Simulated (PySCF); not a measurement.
# Correlation energy of U⁷⁴⁺ (uranium, charge +74)

[Ar], closed-shell 1S. All numbers are calculated (PySCF 2.14, the non-relativistic Hamiltonian (point nucleus), in an uncontracted even-tempered set (16 s from 25 bohr⁻², ratio 2.5; 10 p from 33 bohr⁻², ratio 2.5; 4 d from 130 bohr⁻², ratio 2.7; 4 f from 200 bohr⁻², ratio 2.7)). Frozen: 1s2; 16 electrons correlated; the 17 highest virtual orbitals of each spin left out.

| level | correlation energy (mhartree) |
| --- | --- |
| CCSD | -645.65 |
| (T) | -0.56 |
| CCSD(T) | -646.21 |

Diagnostics: T1 = 0.00011, D1 = 0.0003, largest double amplitude 0.011.

Q: Is a single reference adequate?

A: Yes, within this model without spin-orbit coupling: T1 lies below 0.03 and no double amplitude reaches 0.07.

At this charge a non-relativistic calculation is a model, useful for the Z dependence of the correlation energy.
